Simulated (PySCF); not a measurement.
PySCF input for Ga₂H₄, SMILES [GaH2-][GaH2], charge -1, multiplicity 2, PBE/def2-TZVPD. Coordinates come from a TPSSh-D3(BJ)/def2-SVPD optimisation.

```python
import numpy as np
from pyscf import gto, scf, dft, lo
from pyscf.data import radii
from pyscf.prop.polarizability import uks as pol

mol = gto.M(
    atom='''
    Ga    0.00000000    0.00000000   -1.18743990
    Ga   -0.00000000   -0.00000000    1.18743990
    H    -0.00000000    1.31965569   -2.10235131
    H    -0.00000000   -1.31965570   -2.10235129
    H     0.00000000    1.31965570    2.10235129
    H     0.00000000   -1.31965569    2.10235131
    ''',
    basis='def2-TZVPD',
    charge=-1,
    spin=1,
    max_memory=1600,
    verbose=4,
)
mf = dft.UKS(mol, xc='pbe').density_fit(auxbasis='def2-universal-jkfit')
mf.grids.level = 3
mf.conv_tol = 1e-10
mf.max_cycle = 100
mf.kernel()
fine, coarse = mf.grids, dft.Grids(mol).set(level=1).build(with_non0tab=True)
for _ in range(3):  # follow internal instabilities
    mf.grids = coarse
    mo, _, stable, _ = mf.stability(return_status=True, nroots=4)
    mf.grids = fine
    if stable:
        break
    mf.kernel(mf.make_rdm1(mo, mf.mo_occ))
mf.analyze()

# [left out here: the lines that compute and print the populations, bond orders and multipoles]
```

It prints:

```
[...]
spin_pop of  0 Ga 6dxy      0.00001
spin_pop of  0 Ga 6dyz      0.00000
spin_pop of  0 Ga 6dz^2     0.00001
spin_pop of  0 Ga 6dxz      0.00001
spin_pop of  0 Ga 6dx2-y2    0.00005
spin_pop of  0 Ga 7dxy      0.00001
spin_pop of  0 Ga 7dyz     -0.00003
spin_pop of  0 Ga 7dz^2    -0.00001
spin_pop of  0 Ga 7dxz      0.00002
spin_pop of  0 Ga 7dx2-y2    0.00001
spin_pop of  0 Ga 4f-3     -0.00004
spin_pop of  0 Ga 4f-2      0.00000
spin_pop of  0 Ga 4f-1     -0.00001
spin_pop of  0 Ga 4f+0     -0.00017
spin_pop of  0 Ga 4f+1      0.00002
spin_pop of  0 Ga 4f+2      0.00010
spin_pop of  0 Ga 4f+3      0.00000
spin_pop of  1 Ga 1s        0.00000
spin_pop of  1 Ga 2s        0.00000
spin_pop of  1 Ga 3s        0.00007
spin_pop of  1 Ga 4s        0.01511
spin_pop of  1 Ga 5s       -0.00095
spin_pop of  1 Ga 6s       -0.00008
spin_pop of  1 Ga 7s       -0.00006
spin_pop of  1 Ga 2px       0.00000
spin_pop of  1 Ga 2py       0.00000
spin_pop of  1 Ga 2pz       0.00000
spin_pop of  1 Ga 3px       0.00002
spin_pop of  1 Ga 3py      -0.00000
spin_pop of  1 Ga 3pz      -0.00000
spin_pop of  1 Ga 4px       0.49702
spin_pop of  1 Ga 4py       0.01142
spin_pop of  1 Ga 4pz       0.00155
spin_pop of  1 Ga 5px       0.00194
spin_pop of  1 Ga 5py      -0.00006
spin_pop of  1 Ga 5pz      -0.00035
spin_pop of  1 Ga 6px       0.00031
spin_pop of  1 Ga 6py      -0.00001
spin_pop of  1 Ga 6pz       0.00000
spin_pop of  1 Ga 3dxy     -0.00019
spin_pop of  1 Ga 3dyz     -0.00008
spin_pop of  1 Ga 3dz^2    -0.00014
spin_pop of  1 Ga 3dxz     -0.00016
spin_pop of  1 Ga 3dx2-y2   -0.00031
spin_pop of  1 Ga 4dxy      0.00010
spin_pop of  1 Ga 4dyz      0.00004
spin_pop of  1 Ga 4dz^2    -0.00009
spin_pop of  1 Ga 4dxz      0.00040
spin_pop of  1 Ga 4dx2-y2    0.00007
spin_pop of  1 Ga 5dxy      0.00006
spin_pop of  1 Ga 5dyz      0.00002
spin_pop of  1 Ga 5dz^2    -0.00005
spin_pop of  1 Ga 5dxz      0.00028
spin_pop of  1 Ga 5dx2-y2    0.00026
spin_pop of  1 Ga 6dxy      0.00001
spin_pop of  1 Ga 6dyz      0.00000
spin_pop of  1 Ga 6dz^2     0.00001
spin_pop of  1 Ga 6dxz      0.00001
spin_pop of  1 Ga 6dx2-y2    0.00005
spin_pop of  1 Ga 7dxy      0.00001
spin_pop of  1 Ga 7dyz     -0.00003
spin_pop of  1 Ga 7dz^2    -0.00001
spin_pop of  1 Ga 7dxz      0.00002
spin_pop of  1 Ga 7dx2-y2    0.00001
spin_pop of  1 Ga 4f-3     -0.00004
spin_pop of  1 Ga 4f-2      0.00000
spin_pop of  1 Ga 4f-1     -0.00001
spin_pop of  1 Ga 4f+0     -0.00017
spin_pop of  1 Ga 4f+1      0.00002
spin_pop of  1 Ga 4f+2      0.00010
spin_pop of  1 Ga 4f+3      0.00000
spin_pop of  2 H 1s       -0.01296
spin_pop of  2 H 2s       -0.00007
spin_pop of  2 H 3s       -0.00001
spin_pop of  2 H 2px       0.00006
spin_pop of  2 H 2py      -0.00000
spin_pop of  2 H 2pz       0.00000
spin_pop of  2 H 3px       0.00001
spin_pop of  2 H 3py      -0.00007
spin_pop of  2 H 3pz      -0.00002
spin_pop of  3 H 1s       -0.01296
spin_pop of  3 H 2s       -0.00007
spin_pop of  3 H 3s       -0.00001
spin_pop of  3 H 2px       0.00006
spin_pop of  3 H 2py      -0.00000
spin_pop of  3 H 2pz       0.00000
spin_pop of  3 H 3px       0.00001
spin_pop of  3 H 3py      -0.00007
spin_pop of  3 H 3pz      -0.00002
spin_pop of  4 H 1s       -0.01296
spin_pop of  4 H 2s       -0.00007
spin_pop of  4 H 3s       -0.00001
spin_pop of  4 H 2px       0.00006
spin_pop of  4 H 2py      -0.00000
spin_pop of  4 H 2pz       0.00000
spin_pop of  4 H 3px       0.00001
spin_pop of  4 H 3py      -0.00007
spin_pop of  4 H 3pz      -0.00002
spin_pop of  5 H 1s       -0.01296
spin_pop of  5 H 2s       -0.00007
spin_pop of  5 H 3s       -0.00001
spin_pop of  5 H 2px       0.00006
spin_pop of  5 H 2py      -0.00000
spin_pop of  5 H 2pz       0.00000
spin_pop of  5 H 3px       0.00001
spin_pop of  5 H 3py      -0.00007
spin_pop of  5 H 3pz      -0.00002
 ** Mulliken Spin Density (per atom)  **
spin density of  0 Ga =      0.52613
spin density of  1 Ga =      0.52613
spin density of  2 H =     -0.01307
spin density of  3 H =     -0.01307
spin density of  4 H =     -0.01307
spin density of  5 H =     -0.01307
 ** Mulliken pop alpha/beta on meta-lowdin orthogonal AOs **
 ** Mulliken pop       alpha | beta **
pop of  0 Ga 1s        0.99999 | 0.99999
pop of  0 Ga 2s        0.99981 | 0.99981
pop of  0 Ga 3s        0.99921 | 0.99914
pop of  0 Ga 4s        0.57891 | 0.56379
pop of  0 Ga 5s        0.00187 | 0.00281
pop of  0 Ga 6s        0.00052 | 0.00060
pop of  0 Ga 7s        0.00031 | 0.00037
pop of  0 Ga 2px       0.99998 | 0.99998
pop of  0 Ga 2py       0.99998 | 0.99998
pop of  0 Ga 2pz       0.99998 | 0.99998
pop of  0 Ga 3px       0.99995 | 0.99993
pop of  0 Ga 3py       0.99994 | 0.99994
pop of  0 Ga 3pz       0.99993 | 0.99994
pop of  0 Ga 4px       0.49719 | 0.00017
pop of  0 Ga 4py       0.40276 | 0.39134
pop of  0 Ga 4pz       0.42489 | 0.42334
pop of  0 Ga 5px       0.00197 | 0.00002
pop of  0 Ga 5py       0.00118 | 0.00124
pop of  0 Ga 5pz       0.00146 | 0.00180
pop of  0 Ga 6px       0.00033 | 0.00002
pop of  0 Ga 6py       0.00010 | 0.00011
pop of  0 Ga 6pz       0.00005 | 0.00004
pop of  0 Ga 3dxy      0.99915 | 0.99933
pop of  0 Ga 3dyz      0.99807 | 0.99815
pop of  0 Ga 3dz^2     0.99863 | 0.99878
pop of  0 Ga 3dxz      0.99902 | 0.99919
pop of  0 Ga 3dx2-y2    0.99846 | 0.99878
pop of  0 Ga 4dxy      0.00038 | 0.00028
pop of  0 Ga 4dyz      0.00078 | 0.00074
pop of  0 Ga 4dz^2     0.00053 | 0.00062
pop of  0 Ga 4dxz      0.00069 | 0.00029
pop of  0 Ga 4dx2-y2    0.00062 | 0.00055
pop of  0 Ga 5dxy      0.00030 | 0.00024
pop of  0 Ga 5dyz      0.00041 | 0.00039
pop of  0 Ga 5dz^2     0.00039 | 0.00044
pop of  0 Ga 5dxz      0.00050 | 0.00022
pop of  0 Ga 5dx2-y2    0.00060 | 0.00034
pop of  0 Ga 6dxy      0.00002 | 0.00001
pop of  0 Ga 6dyz      0.00028 | 0.00027
pop of  0 Ga 6dz^2     0.00009 | 0.00008
pop of  0 Ga 6dxz      0.00004 | 0.00003
pop of  0 Ga 6dx2-y2    0.00016 | 0.00011
pop of  0 Ga 7dxy      0.00005 | 0.00004
pop of  0 Ga 7dyz      0.00037 | 0.00040
pop of  0 Ga 7dz^2     0.00006 | 0.00007
pop of  0 Ga 7dxz      0.00008 | 0.00006
pop of  0 Ga 7dx2-y2    0.00022 | 0.00021
pop of  0 Ga 4f-3      0.00000 | 0.00004
pop of  0 Ga 4f-2      0.00001 | 0.00001
pop of  0 Ga 4f-1      0.00011 | 0.00012
pop of  0 Ga 4f+0      0.00032 | 0.00049
pop of  0 Ga 4f+1      0.00007 | 0.00005
pop of  0 Ga 4f+2      0.00026 | 0.00016
pop of  0 Ga 4f+3      0.00000 | 0.00000
pop of  1 Ga 1s        0.99999 | 0.99999
pop of  1 Ga 2s        0.99981 | 0.99981
pop of  1 Ga 3s        0.99921 | 0.99914
pop of  1 Ga 4s        0.57891 | 0.56379
pop of  1 Ga 5s        0.00187 | 0.00281
pop of  1 Ga 6s        0.00052 | 0.00060
pop of  1 Ga 7s        0.00031 | 0.00037
pop of  1 Ga 2px       0.99998 | 0.99998
pop of  1 Ga 2py       0.99998 | 0.99998
pop of  1 Ga 2pz       0.99998 | 0.99998
pop of  1 Ga 3px       0.99995 | 0.99993
pop of  1 Ga 3py       0.99994 | 0.99994
pop of  1 Ga 3pz       0.99993 | 0.99994
pop of  1 Ga 4px       0.49719 | 0.00017
pop of  1 Ga 4py       0.40276 | 0.39134
pop of  1 Ga 4pz       0.42489 | 0.42334
pop of  1 Ga 5px       0.00197 | 0.00002
pop of  1 Ga 5py       0.00118 | 0.00124
pop of  1 Ga 5pz       0.00146 | 0.00180
pop of  1 Ga 6px       0.00033 | 0.00002
pop of  1 Ga 6py       0.00010 | 0.00011
pop of  1 Ga 6pz       0.00005 | 0.00004
pop of  1 Ga 3dxy      0.99915 | 0.99933
pop of  1 Ga 3dyz      0.99807 | 0.99815
pop of  1 Ga 3dz^2     0.99863 | 0.99878
pop of  1 Ga 3dxz      0.99902 | 0.99919
pop of  1 Ga 3dx2-y2    0.99846 | 0.99878
pop of  1 Ga 4dxy      0.00038 | 0.00028
pop of  1 Ga 4dyz      0.00078 | 0.00074
pop of  1 Ga 4dz^2     0.00053 | 0.00062
pop of  1 Ga 4dxz      0.00069 | 0.00029
pop of  1 Ga 4dx2-y2    0.00062 | 0.00055
pop of  1 Ga 5dxy      0.00030 | 0.00024
pop of  1 Ga 5dyz      0.00041 | 0.00039
pop of  1 Ga 5dz^2     0.00039 | 0.00044
pop of  1 Ga 5dxz      0.00050 | 0.00022
pop of  1 Ga 5dx2-y2    0.00060 | 0.00034
pop of  1 Ga 6dxy      0.00002 | 0.00001
pop of  1 Ga 6dyz      0.00028 | 0.00027
pop of  1 Ga 6dz^2     0.00009 | 0.00008
pop of  1 Ga 6dxz      0.00004 | 0.00003
pop of  1 Ga 6dx2-y2    0.00016 | 0.00011
pop of  1 Ga 7dxy      0.00005 | 0.00004
pop of  1 Ga 7dyz      0.00037 | 0.00040
pop of  1 Ga 7dz^2     0.00006 | 0.00007
pop of  1 Ga 7dxz      0.00008 | 0.00006
pop of  1 Ga 7dx2-y2    0.00022 | 0.00021
pop of  1 Ga 4f-3      0.00000 | 0.00004
pop of  1 Ga 4f-2      0.00001 | 0.00001
pop of  1 Ga 4f-1      0.00011 | 0.00012
pop of  1 Ga 4f+0      0.00032 | 0.00049
pop of  1 Ga 4f+1      0.00007 | 0.00005
pop of  1 Ga 4f+2      0.00026 | 0.00016
pop of  1 Ga 4f+3      0.00000 | 0.00000
pop of  2 H 1s        0.54253 | 0.55549
pop of  2 H 2s        0.00054 | 0.00062
pop of  2 H 3s        0.00020 | 0.00021
pop of  2 H 2px       0.00012 | 0.00006
pop of  2 H 2py       0.00022 | 0.00022
pop of  2 H 2pz       0.00014 | 0.00014
pop of  2 H 3px       0.00001 | 0.00000
pop of  2 H 3py       0.00040 | 0.00048
pop of  2 H 3pz       0.00035 | 0.00037
pop of  3 H 1s        0.54253 | 0.55549
pop of  3 H 2s        0.00054 | 0.00062
pop of  3 H 3s        0.00020 | 0.00021
pop of  3 H 2px       0.00012 | 0.00006
pop of  3 H 2py       0.00022 | 0.00022
pop of  3 H 2pz       0.00014 | 0.00014
pop of  3 H 3px       0.00001 | 0.00000
pop of  3 H 3py       0.00040 | 0.00048
pop of  3 H 3pz       0.00035 | 0.00037
pop of  4 H 1s        0.54253 | 0.55549
pop of  4 H 2s        0.00054 | 0.00062
pop of  4 H 3s        0.00020 | 0.00021
pop of  4 H 2px       0.00012 | 0.00006
pop of  4 H 2py       0.00022 | 0.00022
pop of  4 H 2pz       0.00014 | 0.00014
pop of  4 H 3px       0.00001 | 0.00000
pop of  4 H 3py       0.00040 | 0.00048
pop of  4 H 3pz       0.00035 | 0.00037
pop of  5 H 1s        0.54253 | 0.55549
pop of  5 H 2s        0.00054 | 0.00062
pop of  5 H 3s        0.00020 | 0.00021
pop of  5 H 2px       0.00012 | 0.00006
pop of  5 H 2py       0.00022 | 0.00022
pop of  5 H 2pz       0.00014 | 0.00014
pop of  5 H 3px       0.00001 | 0.00000
pop of  5 H 3py       0.00040 | 0.00048
pop of  5 H 3pz       0.00035 | 0.00037
In total            34.00000 | 33.00000
 [note: PySCF takes these on meta-Lowdin orbitals]
 ** Mulliken atomic charges   ( Nelec_alpha | Nelec_beta ) **
charge of  0Ga =     -0.29576  (    15.91094     15.38481 )
charge of  1Ga =     -0.29576  (    15.91094     15.38481 )
charge of  2H =     -0.10212  (     0.54453      0.55759 )
charge of  3H =     -0.10212  (     0.54453      0.55759 )
charge of  4H =     -0.10212  (     0.54453      0.55759 )
charge of  5H =     -0.10212  (     0.54453      0.55759 )

WARN: System has nonzero charge -1; the dipole moment is origin-dependent.
Location of origin: [0. 0. 0.]

Dipole moment(X, Y, Z, Debye): -0.00000, -0.00000,  0.00000
Mulliken charges [-0.2026 -0.2026 -0.1487 -0.1487 -0.1487 -0.1487] spin [ 0.5451  0.5451 -0.0225 -0.0225 -0.0225 -0.0225]
lowdin charges [-0.0274 -0.0274 -0.2363 -0.2363 -0.2363 -0.2363] spin [0.4216 0.4216 0.0392 0.0392 0.0392 0.0392]
meta_lowdin charges [-0.2958 -0.2958 -0.1021 -0.1021 -0.1021 -0.1021] spin [ 0.5261  0.5261 -0.0131 -0.0131 -0.0131 -0.0131]
bond order Ga1-Ga2: Mayer 1.547, Wiberg (Lowdin) 1.454
bond order Ga1-H3: Mayer 0.921, Wiberg (Lowdin) 1.006
bond order Ga2-H3: Mayer 0.061, Wiberg (Lowdin) 0.238
bond order Ga1-H4: Mayer 0.921, Wiberg (Lowdin) 1.006
bond order Ga2-H4: Mayer 0.061, Wiberg (Lowdin) 0.238
bond order H3-H4: Mayer 0.047, Wiberg (Lowdin) 0.163
bond order Ga1-H5: Mayer 0.061, Wiberg (Lowdin) 0.238
bond order Ga2-H5: Mayer 0.921, Wiberg (Lowdin) 1.006
bond order Ga1-H6: Mayer 0.061, Wiberg (Lowdin) 0.238
bond order Ga2-H6: Mayer 0.921, Wiberg (Lowdin) 1.006
bond order H5-H6: Mayer 0.047, Wiberg (Lowdin) 0.163
dipole / D [-0. -0.  0.] traceless quadrupole (Buckingham) / D A [[ 12.6827   0.      -0.    ]
 [  0.       2.2282  -0.    ]
 [ -0.      -0.     -14.911 ]]
ESP charges [-0.1095 -0.1095 -0.1953 -0.1953 -0.1953 -0.1953]
Isotropic polarizability 131.214615308
Polarizability anisotropy 68.2215382781
```

The run converged.
